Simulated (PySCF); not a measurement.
# Two-component Hartree-Fock for Hs⁷⁸⁺ (hassium, charge +78)

Start: [Ar] 3d10 4s2. Calculated with PySCF 2.14 in an even-tempered Gaussian basis (15 s from 18 bohr⁻², ratio 2.8; 14 p from 23 bohr⁻², ratio 2.8; 8 d from 41 bohr⁻², ratio 2.8; 4 f from 89 bohr⁻², ratio 3): generalised Hartree-Fock with the X2C-1e Hamiltonian and a Gaussian nucleus; one run each with spin-orbit coupling (SO) switched off, then screened by Boettger's factors.

| spinor shell | electrons | ε, spin-free (eV) | ε, screened SO (eV) | weight of nominal j (screened SO) | rms radius, screened SO (bohr) |
| --- | --- | --- | --- | --- | --- |
| 1s1/2 | 2 | -180118.9 | -179896.7 | 1.000 | 0.0116 |
| 2s1/2 | 2 | -40696.2 | -40628.7 | 1.000 | 0.0474 |
| 2p1/2 | 2 | -32806.1 | -39604.7 | 1.000 | 0.0389 |
| 2p3/2 | 4 | -32806.1 | -30756.3 | 1.000 | 0.0508 |
| 3s1/2 | 2 | -14712.6 | -14694.1 | 1.000 | 0.121 |
| 3p1/2 | 2 | -12539.7 | -14239.2 | 1.000 | 0.114 |
| 3p3/2 | 4 | -12539.7 | -12006.2 | 1.000 | 0.135 |
| 3d3/2 | 4 | -11117.8 | -11362.1 | 1.000 | 0.115 |
| 3d5/2 | 6 | -11117.8 | -10953.3 | 1.000 | 0.120 |
| 4s1/2 | 2 | -7197.0 | -7192.6 | 1.000 | 0.250 |

```csv
quantity,spin-free,screened SO
E (hartree),-36389.24204,-36650.74821
M_J,0,0
⟨J²⟩,0.000,0.000
⟨L²⟩,0.000,0.385
⟨S²⟩,0.000,0.385
```

Breit and QED terms are absent; they matter most for the inner s and p1/2 levels.

Densities and radii are taken from the X2C orbitals without a picture-change correction, which distorts them close to the nucleus.

Without spin-orbit coupling the j labels of p, d and f shells carry no meaning; the spin-free column gives the mean over the occupied spinors of each nl shell.
